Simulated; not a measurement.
Basis-set series for C$_{3}$H$_{10}$HfO, SMILES `[CH3][Hf]([CH3])([CH3])[OH]`. Total charge 0; spin multiplicity 1. Hf takes the def2 core potential. Geometry: relaxed with PBE0-D4/def2-TZVP. It is one conformer, not always the lowest.

```xyz
15

C    -1.002   -0.840   -1.659
Hf   -0.326    0.074    0.254
C     1.130   -1.319    1.199
C     0.756    1.955   -0.235
O    -1.805    0.415    1.415
H    -1.857   -1.516   -1.553
H    -0.184   -1.420   -2.109
H    -1.285   -0.070   -2.389
H     2.112   -1.221    0.716
H     1.277   -1.143    2.270
H     0.819   -2.365    1.082
H     1.455    2.236    0.564
H     0.097    2.814   -0.404
H     1.352    1.820   -1.148
H    -2.539    0.581    1.997
```

| functional | basis | functions | energy (Eh) | HOMO (eV) | LUMO (eV) |
| --- | --- | --- | --- | --- | --- |
| PBE0-D4 | def2-TZVPP | 320 | -243.49204 | -7.22 | -0.15 |
| PBE0-D4 | def2-QZVPP | 609 | -243.50470 | -7.24 | -0.19 |
| ωB97M-V | def2-TZVPP | 320 | -243.54644 | -9.53 | 1.09 |
| ωB97M-V | def2-QZVPP | 609 | -243.55863 | -9.55 | 0.60 |

Question: Give the rows for def2-SVP. (Best estimate.)

Answer: the program gave:
```csv
functional,basis,functions,energy (Eh),HOMO (eV),LUMO (eV)
PBE0-D4,def2-SVP,138,-243.24882,-7.13,-0.08
ωB97M-V,def2-SVP,138,-243.28918,-9.43,1.58
```

Positive LUMOs are unbound and depend on the basis.

Wall times of runs on this molecule (15 atoms): PBE0-D4/def2-SVP single point, 2.1 s; wB97M-V/def2-SVP single point, 10 s; PBE0-D4/def2-QZVPP single point, 15 s; wB97M-V/def2-TZVPP single point, 24 s; wB97M-V/def2-QZVPP single point, 37 s; PBE0-D4/def2-TZVP vibrational analysis, 5.4 min. They ran on 4 threads of Arm Neoverse V1. The hosts were shared with other jobs. The program was a development build.
